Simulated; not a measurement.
All-electron atom: Se+ in [Ar] 3d10 4s2 4p2 5s1 (not the ground configuration). Method: scalar-relativistic Kohn-Sham, SCAN, spin-unpolarised, spherical densities, finite nucleus; meta-GGA in the generalised Kohn-Sham scheme; Fermi nuclear charge, rms radius 4.14 fm; computed with a radial shooting solver on a logarithmic mesh with Libxc functionals.

Unscreened Slater integrals over Kohn-Sham orbitals (cm^-1).

F0(5s,5s): 42497
F0(5s,4p): 52554
G1(5s,4p): 4756.0
F0(5s,4s): 53587
G0(5s,4s): 2688.3
F0(5s,3d): 57164
G2(5s,3d): 1457.4
F0(4p,4p): 98147
F2(4p,4p): 51546
F0(4p,4s): 105940
G1(4p,4s): 70366
F0(4p,3d): 127600
F2(4p,3d): 26506
G1(4p,3d): 9209.2
G3(4p,3d): 8339.3
F0(4s,4s): 116230
F0(4s,3d): 147830
G2(4s,3d): 13323
F0(3d,3d): 321310
F2(3d,3d): 152650
F4(3d,3d): 95788

Derived for the open shells (J is the average intra-shell exchange parameter used in DFT+U). 4p: J = F2/5 = 10310 cm^-1; in LS coupling 1D lies 6 F2/25 = 12370 cm^-1 above 3P.

The run behind this needed 0.24 s of wall time on one thread (processor not recorded).
